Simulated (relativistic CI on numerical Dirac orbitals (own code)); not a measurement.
## Level scheme of Cf IV

Calculated at this level of theory: Dirac-Coulomb-Breit CI, separate exchange-only KLI orbitals for each configuration, a model potential for QED, valence Slater integrals scaled by 0.8 (own radial code, finite nucleus).

Configurations in the expansion (outside the closed core [Rn]): 5f9.

The lowest level is 5f9 6H°_15/2, with 68 % of that term; Hund's rules for 5f9 give 6H° with J = 15/2, in agreement.

| No. | Configuration | Term | J | E (cm⁻¹) | % | Lifetime (s) |
| --- | --- | --- | --- | --- | --- | --- |
| 1 | 5f9 | 6H° | 15/2 | 0.0 | 68 |  |
| 2 | 5f9 | 4F° | 9/2 | 7053.0 | 41 |  |
| 3 | 5f9 | 6F° | 11/2 | 7276.8 | 39 | 1.38e+03 |
| 4 | 5f9 | 6H° | 13/2 | 7986.4 | 82 | 4.45e-02 |
| 5 | 5f9 | 6H° | 11/2 | 11862.5 | 40 | 1.86e-01 |
| 6 | 5f9 | 4D° | 3/2 | 12674.7 | 32 |  |
| 7 | 5f9 | 6H° | 9/2 | 13152.8 | 47 | 8.26e-02 |
| 8 | 5f9 | 6F° | 7/2 | 13846.4 | 54 | 6.50e-02 |
| 9 | 5f9 | 6H° | 7/2 | 14706.3 | 46 | 7.63e-01 |
| 10 | 5f9 | 2K° | 15/2 | 15063.2 | 26 | 2.45e-02 |
| 11 | 5f9 | 6H° | 5/2 | 15681.9 | 31 | 1.84e+00 |
| 12 | 5f9 | 6F° | 5/2 | 16873.2 | 46 | 3.14e-01 |
| 13 | 5f9 | 6F° | 1/2 | 17282.8 | 52 | 1.37e-01 |
| 14 | 5f9 | 4K° | 17/2 | 19696.7 | 47 | 1.50e-01 |
| 15 | 5f9 | 4M° | 21/2 | 20477.0 | 75 |  |
| 16 | 5f9 | 4L° | 19/2 | 21065.6 | 52 | 2.94e+01 |
| 17 | 5f9 | 6F° | 9/2 | 22225.5 | 35 | 1.70e-02 |
| 18 | 5f9 | 4G° | 11/2 | 22264.3 | 40 | 1.08e-02 |
| 19 | 5f9 | 4P° | 5/2 | 22492.3 | 38 | 7.75e-02 |
| 20 | 5f9 | 4I° | 13/2 | 22591.6 | 31 | 2.62e-02 |
| 21 | 5f9 | 6F° | 3/2 | 23615.5 | 43 | 3.75e-02 |
| 22 | 5f9 | 4D° | 7/2 | 24189.5 | 35 | 3.17e-02 |
| 23 | 5f9 | 4I° | 11/2 | 24571.4 | 32 | 3.17e-02 |
| 24 | 5f9 | 4F° | 9/2 | 25900.1 | 28 | 2.33e-02 |
| 25 | 5f9 | 4M° | 15/2 | 26625.4 | 24 |  |
| 26 | 5f9 | 4I° | 9/2 | 27526.8 | 35 |  |
| 27 | 5f9 | 4I° | 15/2 | 28025.8 | 31 |  |
| 28 | 5f9 | 4F° | 3/2 | 28357.1 | 34 |  |
| 29 | 5f9 | 4G° | 7/2 | 28640.0 | 34 |  |
| 30 | 5f9 | 4D° | 5/2 | 28906.2 | 31 |  |

Energies count from the lowest computed level; ° marks odd parity; lifetimes are radiative, by E1, M1, E2, M2 decay to levels of this space only; some are left blank where a channel outside the calculation adds to the decay or the decay crosses a small, uncertain gap.

The mean weight of the leading LS term, summed over parents, in these 30 levels is 42 %, and that of the leading jj configuration (from the same eigenvectors) 64 %, so jj coupling describes them better and the LS labels are nominal.

One configuration and one scale for all Slater integrals: terms of lower spin can come out thousands of cm⁻¹ low, and their order can be wrong.

LS names give the leading component of a level, which can be under half, so a name can repeat, a term be missing and a line seem to break the LS rules.

The calculation behind this took 0.21 s on one thread (processor not recorded).
